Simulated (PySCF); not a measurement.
The isolated species Ge(CF3)2Cl2 (`F[C](F)(F)[Ge]([Cl])([Cl])[C](F)(F)F`) is ionised with Al Kα (hν = 1486.6 eV). Calculated photoelectron kinetic energies of its computed core levels, recoil neglected:

```tsv
line	kinetic energy (eV)
1	1279.95
2	1278.30
3	1188.23
4	791.99
```

Method used: delta-SCF UKS SCAN, pcX-2 on the ionised atom, pcseg-1 elsewhere, spin-free X2C (PySCF).

Problem. Convert to binding energies and name the level and atom behind each line. Bonds: Ge1–C2, Ge1–C6, Ge1–Cl10, Ge1–Cl11, C2–F3, C2–F4, C2–F5, C6–F7, C6–F8, C6–F9.

Solution. Against the vacuum level, binding energy = hν − kinetic energy.

```csv
line,binding energy (eV),level,atoms,environment
1,206.65,Cl 2p3/2,Cl10/Cl11,chlorine bonded to Ge
2,208.30,Cl 2p1/2,Cl10/Cl11,chlorine bonded to Ge
3,298.37,C 1s,C2/C6,carbon bonded to 3 F and Ge
4,694.61,F 1s,F3 (×6),fluorine bonded to C
```

Out of reach at this photon energy: Cl 1s (2829.2 eV).

Problem. Where does line 4 move with hν = 1000.0 eV?

Solution. To 1000.0 − 694.61 = 305.39 eV; every photoline shifts by the change in photon energy, -486.6 eV.

Problem. What is the longest wavelength that can ionise F 1s of F3 (×6) vertically?

Solution. λ = hc/E = 12398.42 eV Å / 694.61 eV = 17.849 Å.

Other core shells, valence and Auger electrons aren't listed. Topologically equivalent atoms share the value of their first member; where this conformer doesn't relate them by symmetry, their own values could differ. Spin–orbit coupling isn't in the SCF: each 2p doublet comes from a relaxed spin-free hole plus a matrix of the shell (mean-field spin–orbit coupling and the ground-state 2p splitting), with 2p3/2 averaged over its two sublevels. 2p1/2 minus 2p3/2 (ligand field included): Cl 1.65 eV. No level of germanium is listed. Isolated species at its PBE0-D3(BJ)/def2-SVP geometry, gas phase.

Run time: the PySCF run behind this (11 atoms in its input) needed 43 s of wall time on one thread of Arm Neoverse V2, with a peak memory of 0.81 GiB. The host was shared with other jobs.
